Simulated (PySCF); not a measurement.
**Orbital picture of ThF**

M06 at R = 2.049 Å; PySCF, spin-free X2C with a Gaussian nucleus, basis sets Th ANO-RCC-VDZP, F ANO-RCC-VDZP. State: doublet, about 0.2 electrons in the 5f shell (Mulliken). Only the outer orbitals are listed, counted within each symmetry.

```json
{"spin": "α", "orbital": "9π", "occ.": "1", "ε (eV)": "-25.30", "on Th (%)": "100", "main shells (%)": "100 Th p"}
{"spin": "α", "orbital": "9π", "occ.": "1", "ε (eV)": "-25.30", "on Th (%)": "100", "main shells (%)": "100 Th p"}
{"spin": "α", "orbital": "17σ", "occ.": "1", "ε (eV)": "-24.68", "on Th (%)": "87", "main shells (%)": "87 Th p, 9 F s"}
{"spin": "α", "orbital": "18σ", "occ.": "1", "ε (eV)": "-12.53", "on Th (%)": "15", "main shells (%)": "83 F p, 8 Th d"}
{"spin": "α", "orbital": "10π", "occ.": "1", "ε (eV)": "-12.46", "on Th (%)": "9", "main shells (%)": "91 F p"}
{"spin": "α", "orbital": "10π", "occ.": "1", "ε (eV)": "-12.46", "on Th (%)": "9", "main shells (%)": "91 F p"}
{"spin": "α", "orbital": "19σ", "occ.": "1", "ε (eV)": "-4.94", "on Th (%)": "100", "main shells (%)": "89 Th s"}
{"spin": "α", "orbital": "5δ", "occ.": "1", "ε (eV)": "-4.55", "on Th (%)": "100", "main shells (%)": "100 Th d"}
{"spin": "α", "orbital": "5δ", "occ.": "0", "ε (eV)": "-2.20", "on Th (%)": "100", "main shells (%)": "100 Th d"}
{"spin": "α", "orbital": "11π", "occ.": "0", "ε (eV)": "-1.92", "on Th (%)": "98", "main shells (%)": "81 Th d, 10 Th p"}
{"spin": "α", "orbital": "11π", "occ.": "0", "ε (eV)": "-1.92", "on Th (%)": "98", "main shells (%)": "81 Th d, 10 Th p"}
{"spin": "β", "orbital": "17σ", "occ.": "1", "ε (eV)": "-24.61", "on Th (%)": "87", "main shells (%)": "87 Th p, 9 F s"}
{"spin": "β", "orbital": "9π", "occ.": "1", "ε (eV)": "-24.58", "on Th (%)": "100", "main shells (%)": "100 Th p"}
{"spin": "β", "orbital": "9π", "occ.": "1", "ε (eV)": "-24.58", "on Th (%)": "100", "main shells (%)": "100 Th p"}
{"spin": "β", "orbital": "18σ", "occ.": "1", "ε (eV)": "-12.53", "on Th (%)": "15", "main shells (%)": "84 F p"}
{"spin": "β", "orbital": "10π", "occ.": "1", "ε (eV)": "-12.46", "on Th (%)": "9", "main shells (%)": "91 F p"}
{"spin": "β", "orbital": "10π", "occ.": "1", "ε (eV)": "-12.46", "on Th (%)": "9", "main shells (%)": "91 F p"}
{"spin": "β", "orbital": "19σ", "occ.": "1", "ε (eV)": "-4.68", "on Th (%)": "100", "main shells (%)": "92 Th s"}
{"spin": "β", "orbital": "5δ", "occ.": "0", "ε (eV)": "-2.05", "on Th (%)": "100", "main shells (%)": "100 Th d"}
{"spin": "β", "orbital": "11π", "occ.": "0", "ε (eV)": "-1.85", "on Th (%)": "98", "main shells (%)": "82 Th d, 9 Th p"}
{"spin": "β", "orbital": "11π", "occ.": "0", "ε (eV)": "-1.85", "on Th (%)": "98", "main shells (%)": "82 Th d, 9 Th p"}
```

**Question.** Which are the highest filled and the lowest empty level, where do they sit, and how wide is the gap?

**Answer.** Highest filled α 5δ at -4.55 eV (in %: 100 Th d); lowest empty α 5δ at -2.20 eV (in %: 100 Th d); the gap at M06 is 2.35 eV. Both belong to one degenerate shell, split only by its one-sided filling, so this is no excitation gap.

The bond order (Mayer) is 1.04, the ⟨S²⟩ is 0.759 and the charge on Th (Mulliken, basis-dependent) is 0.40. The charge on Th (Löwdin, basis-dependent) is 0.04. The dipole moment (positive dipole means Th(−)F(+)) is -1.90 D.

These are scalar-relativistic numbers at best; spin–orbit coupling would shift them, the dissociation energy most. The state is the lowest single determinant that the PBE0 search found; with open d or f shells the true ground state can be another one.
